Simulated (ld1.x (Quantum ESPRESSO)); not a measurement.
# Cutoff test, titanium, ultrasoft

* Element: titanium (Ti)
* Generator: ld1.x (Quantum ESPRESSO) 7.5
* Type: ultrasoft
* Functional: PBE
* Relativity: scalar-relativistic
* Frozen core: [Ar]
* Valence charge: 4
* Reference configuration: 3d2 4s1.5 4p0 (charge +0.5)
* Partial waves: 4s (bound): rcut 2.05, rcutus 2.85 bohr; 4s channel at -0.2 Ry: rcut 2.05, rcutus 2.85 bohr; 4p (bound, empty): rcut 2.35, rcutus 3.30 bohr; 4p channel at 0.2 Ry: rcut 2.35, rcutus 3.30 bohr; 3d (bound): rcut 1.30, rcutus 1.55 bohr; 3d channel at 0.2 Ry: rcut 1.30, rcutus 1.55 bohr
* Local potential: all-electron potential smoothed inside 2.75 bohr (lloc = -1)
* Core correction: Bessel-smoothed model core inside 1.40 bohr
* Augmentation charge: built from norm-conserving waves at rcut, not smoothed further

The pseudo-atom Hamiltonian at the reference potential is diagonalised in spherical Bessel functions j_l(qr) that vanish at 20 bohr, with q² up to the cutoff. All-electron valence levels (Ry): 4s -0.5378, 4p -0.2887, 3d -0.5622.

Problem. How do the lowest levels (Ry) of each channel move with the cutoff, and are there ghosts?

Solution.

| cutoff (Ry) | s #1 | s #2 | p #1 | p #2 | d #1 | d #2 | f #1 | f #2 | Σ f·Δε (mRy) |
| --- | --- | --- | --- | --- | --- | --- | --- | --- | --- |
| 8 | -0.5377 | -0.1039 | -0.2887 | -0.0480 | -0.1186 | -0.0014 | 0.0257 | 0.1275 | 887.2 |
| 15 | -0.5378 | -0.1039 | -0.2887 | -0.0480 | -0.2163 | -0.0270 | 0.0257 | 0.1275 | 691.9 |
| 25 | -0.5378 | -0.1039 | -0.2887 | -0.0480 | -0.4682 | -0.0499 | 0.0257 | 0.1275 | 187.9 |
| 35 | -0.5378 | -0.1039 | -0.2887 | -0.0480 | -0.5529 | -0.0539 | 0.0257 | 0.1275 | 18.5 |
| 50 | -0.5378 | -0.1039 | -0.2887 | -0.0480 | -0.5616 | -0.0543 | 0.0257 | 0.1275 | 1.1 |
| 70 | -0.5378 | -0.1039 | -0.2887 | -0.0480 | -0.5621 | -0.0543 | 0.0257 | 0.1275 | 0.2 |
| 400 | -0.5378 | -0.1039 | -0.2887 | -0.0480 | -0.5622 | -0.0543 | 0.0257 | 0.1275 | 0.0 |

Result: no extra level below or beside the all-electron valence levels (s, p, d, f tested); 10 mRy is reached at 40 Ry and 1 mRy at 55 Ry.

Its largest configuration-test error is -574 meV.

Run time: the run behind this took 4.5 s (wall time) on one thread (processor not recorded).
